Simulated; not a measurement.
Spin states of KF, started from a rough parent molecule geometry. Each multiplicity (1, 3) was relaxed separately, from its own PBE0/def2-TZVP geometry; that of the singlet:

```xyz
2

K     -0.5843    -0.4880    -0.7863
F      0.5843     0.4880     0.7863
```

Charge 0. Energies are electronic, without zero-point terms. Runs at multiplicity 5 are not shown (unconverged, doubtful or too high), so this orders the listed states alone. The multiplicity alone is fixed; the spatial state is the one that the search reached.

Results with frozen-core CCSD(T)/def2-TZVP (unrestricted):

| state | ΔE (kcal/mol) | <S²> of the reference | point group | bonding | Hessian |
|---|---|---|---|---|---|
| singlet | 0.0 | 0.00 | C∞v | same bonds | minimum |
| triplet | 107.2 | 2.00 | C∞v | separated K + F (closest contact K···F 5.7 Å) | shallow minimum of a very loose contact (lowest mode 6 cm⁻¹) |

- singlet: Bond lengths (Å): K1–F2 2.219.
- triplet: Shortest distance (Å): K1···F2 5.72.

Frozen core orbitals: 6, fewer than the noble-gas cores hold.
triplet: Which piece holds the spin is not read from the run.
triplet: Distances between the pieces and their soft modes are only loosely converged.
